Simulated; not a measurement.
Results of a calculation; reference values are marked as such.
Cl V, configuration [Ne] 3s2 3p1.

Code: a radial shooting solver on a logarithmic mesh with Libxc functionals. Model: scalar-relativistic Kohn-Sham, LDA (Slater exchange, Perdew-Wang correlation), spin-polarised, spherical densities, finite nucleus; open shells are filled with parallel spins first; Fermi nuclear charge, rms radius 3.3654 fm.

Energy parts (eV):
total: -12390.549
kinetic: 12440.641
electron-nucleus: -28773.327
Hartree: 4621.358
exchange-correlation: -679.222

Orbitals (lengths in bohr, moments of r in powers of bohr; r(90%) holds 90 % of the orbital's charge):
\begin{tabular}{lrrr}
orbital & occ. & eigenvalue (eV) & r(90%) \\ \hline
1s up & 1 & -2808.528 & 0.163 \\
1s down & 1 & -2808.245 & 0.163 \\
2s up & 1 & -315.4814 & 0.695 \\
2s down & 1 & -315.1644 & 0.694 \\
2p up & 3 & -255.7504 & 0.673 \\
2p down & 3 & -255.3610 & 0.672 \\
3s up & 1 & -74.5443 & 1.99 \\
3s down & 1 & -72.8683 & 2.00 \\
3p up & 1 & -60.4063 & 2.16 \\
3p down & 0 & -58.7920 & 2.18 \\
3d up & 0 & -40.3441 & 2.50 \\
3d down & 0 & -38.9088 & 2.54 \\
4s up & 0 & -29.3430 & 4.20 \\
4s down & 0 & -28.8523 & 4.25 \\
\end{tabular}

The highest occupied level is 3p up at -60.406 eV. For comparison, the ionisation energy in NIST's Atomic Spectra Database is 67.7 eV (semi-empirical). In exact Kohn-Sham theory the highest level is minus the ionisation energy, but local and semilocal functionals leave it too shallow, through self-interaction and a potential that decays too fast; potentials with the right tail come closer. The electron density at the nucleus is 3588 e/bohr^3 (large components only). Spin moment in Bohr magnetons: 1. The density falls to 0.001 e/bohr^3 at r = 2.82 bohr. The spin density at the nucleus is -0.1408 e/bohr^3 (1s -0.1762, 2s -0.0343, 3s 0.0697). Summed over all electrons, <r^2> = 8.272 bohr^2, which gives a Langevin (diamagnetic) susceptibility term of -6.55 x 10^-6 cm^3/mol.

Time and hardware: the calculation behind this took 0.11 s (wall time) on one thread (processor not recorded).
